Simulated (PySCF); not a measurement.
## A series of derivatives of CC([SiH3])[SiH2]C[SiH3]

Parent skeleton `[CH3:1][CH:2]([SiH3:3])[SiH2:4][CH2:5][SiH3:6]`; one hydrogen on atom 3 is replaced by X. Hydrogens on one atom are averaged.

Non-relativistic, equivalent nuclei averaged, isolated molecule, single conformer. σ from GIAO-PBE0/pcSseg-1; GFN2-xTB structure; PySCF 2.14.0 with density-fitted response routines.

δ = σ(ref) − σ, references computed at the same level: TMS for ¹³C (σref 186.93), ²⁹Si (σref 349.16), ¹H (σref 31.72).

(1) Give δ (ppm) for X = F, NH2, CH3, CHO, Cl, N=CH2, CN.

(2) Which position responds most, and to which substituents?

Answers

(1) 
| X | SMILES | C1 | C2 | Si3 | Si4 | C5 | Si6 | H(C1) | H(C2) | H(Si3) |
| --- | --- | --- | --- | --- | --- | --- | --- | --- | --- | --- |
| F | C[C@H]([SiH2]F)[SiH2]C[SiH3] | 7.2 | 7.9 | 8.7 | -35.6 | -14.3 | -74.6 | 1.04 | 0.61 | 5.12 |
| NH2 | C[C@H]([SiH2]N)[SiH2]C[SiH3] | 11.1 | 5.5 | -27.2 | -36.1 | -14.0 | -74.6 | 1.22 | 0.40 | 4.80 |
| CH3 | C[SiH2][C@H](C)[SiH2]C[SiH3] | 13.7 | 5.1 | -34.3 | -35.8 | -14.0 | -74.5 | 1.24 | 0.16 | 4.16 |
| CHO | C[C@H]([SiH2]C=O)[SiH2]C[SiH3] | 15.3 | -0.6 | -51.4 | -26.2 | -12.7 | -71.9 | 1.29 | 0.26 | 4.44 |
| Cl | C[C@H]([SiH2]Cl)[SiH2]C[SiH3] | 10.0 | 9.9 | -11.8 | -35.7 | -14.2 | -74.7 | 1.14 | 0.52 | 5.07 |
| N=CH2 | C=N[SiH2][C@@H](C)[SiH2]C[SiH3] | 12.6 | 2.5 | -27.9 | -32.2 | -12.9 | -74.7 | 1.17 | 0.26 | 5.17 |
| CN | C[C@@H]([SiH2]C#N)[SiH2]C[SiH3] | 13.3 | 4.8 | -64.9 | -27.5 | -9.9 | -75.4 | 1.24 | 0.62 | 4.36 |

(2) Si3: from -64.9 ppm with CN to 8.7 ppm with F.

Run times: 7 timed runs behind this (PBE0/pcSseg-1 NMR shielding; inputs of 20 to 23 atoms) took 70 s to 1.9 min of wall time each (median 86 s), on one thread of Arm Neoverse N1. The hosts were shared, so the times are rough.
